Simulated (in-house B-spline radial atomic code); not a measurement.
Radial electron density of Lv II (Lv+), [Ar] (3d3/2)4 (3d5/2)5 4s2 4p6 4d10 4f14 5s2 5p6 5d10 5f14 6s2 6p6 6d10 7s2 7p4. Method: Dirac-Kohn-Sham PBE, spherical fractional occupations, Fermi nucleus of rms radius 6.12259 fm. Calculated with an all-electron radial atomic-structure program (B-spline basis).

Columns: r (bohr), 4πr²n(r) (electrons per bohr), bar.

```
0.000172     12.7 ##
0.000218     17.6 ###
0.000275     23.7 ####
0.000348    31.51 ######
0.000439    41.07 ########
0.000555    52.94 ##########
0.000701    67.25 #############
0.000885    84.19 ################
 0.00112      104 ###################
 0.00141    125.8 #######################
 0.00178    149.4 ############################
 0.00225    173.3 ################################
 0.00285    195.3 ####################################
  0.0036    212.1 ########################################
 0.00454    221.1 #########################################
 0.00574      220 #########################################
 0.00725    209.4 #######################################
 0.00916    193.8 ####################################
  0.0116      182 ##################################
  0.0146    183.8 ##################################
  0.0185    202.5 ######################################
  0.0233    226.6 ##########################################
  0.0295    236.2 ############################################
  0.0372    219.8 #########################################
   0.047    196.6 #####################################
  0.0594    201.3 #####################################
   0.075    229.1 ###########################################
  0.0947    227.3 ##########################################
    0.12      185 ##################################
   0.151    171.3 ################################
   0.191    193.1 ####################################
   0.241    167.8 ###############################
   0.305    104.1 ###################
   0.385       83 ###############
   0.486    84.06 ################
   0.614    64.19 ############
   0.776    40.65 ########
    0.98    27.31 #####
    1.24    18.29 ###
    1.56    11.18 ##
    1.98    6.099 #
     2.5     3.14 #
    3.15    1.456 
    3.98   0.5341 
    5.03   0.1363 
    6.35  0.02104 
    8.03 0.001586 
    10.1 5.537e-05
```

On this grid the curve has 5 maxima, near 0.00454, 0.0295, 0.075, 0.191, 0.486 bohr.

The 7p1/2 radial function P(r) = rR(r), positive near the nucleus, with its small component Q(r) (sign convention: Q ≈ (P' + κP/r)/2c):

```json
{"r (bohr)": "0.000172", "P": "0.005774", "Q": "0.01389"}
{"r (bohr)": "0.000275", "P": "0.009156", "Q": "0.01852"}
{"r (bohr)": "0.000439", "P": "0.01328", "Q": "0.02404"}
{"r (bohr)": "0.000701", "P": "0.01858", "Q": "0.03054"}
{"r (bohr)": "0.00112", "P": "0.0257", "Q": "0.0379"}
{"r (bohr)": "0.00178", "P": "0.03542", "Q": "0.0455"}
{"r (bohr)": "0.00285", "P": "0.04926", "Q": "0.0522"}
{"r (bohr)": "0.00454", "P": "0.06798", "Q": "0.05521"}
{"r (bohr)": "0.00725", "P": "0.09087", "Q": "0.05046"}
{"r (bohr)": "0.0116", "P": "0.1097", "Q": "0.03332"}
{"r (bohr)": "0.0185", "P": "0.1003", "Q": "0.003954"}
{"r (bohr)": "0.0295", "P": "0.02593", "Q": "-0.02482"}
{"r (bohr)": "0.047", "P": "-0.1047", "Q": "-0.0268"}
{"r (bohr)": "0.075", "P": "-0.1299", "Q": "0.005038"}
{"r (bohr)": "0.12", "P": "0.1041", "Q": "0.0205"}
{"r (bohr)": "0.191", "P": "0.1498", "Q": "-0.008109"}
{"r (bohr)": "0.305", "P": "-0.2477", "Q": "-0.009268"}
{"r (bohr)": "0.486", "P": "0.02607", "Q": "0.01112"}
{"r (bohr)": "0.776", "P": "0.3921", "Q": "-0.000733"}
{"r (bohr)": "1.24", "P": "-0.3615", "Q": "-0.006665"}
{"r (bohr)": "1.98", "P": "-0.7975", "Q": "-0.001109"}
{"r (bohr)": "3.15", "P": "-0.4181", "Q": "0.0007217"}
{"r (bohr)": "5.03", "P": "-0.07383", "Q": "0.0002163"}
{"r (bohr)": "8.03", "P": "-0.003039", "Q": "1.088e-05"}
```

The calculation behind this took 2 s on one thread (processor not recorded).
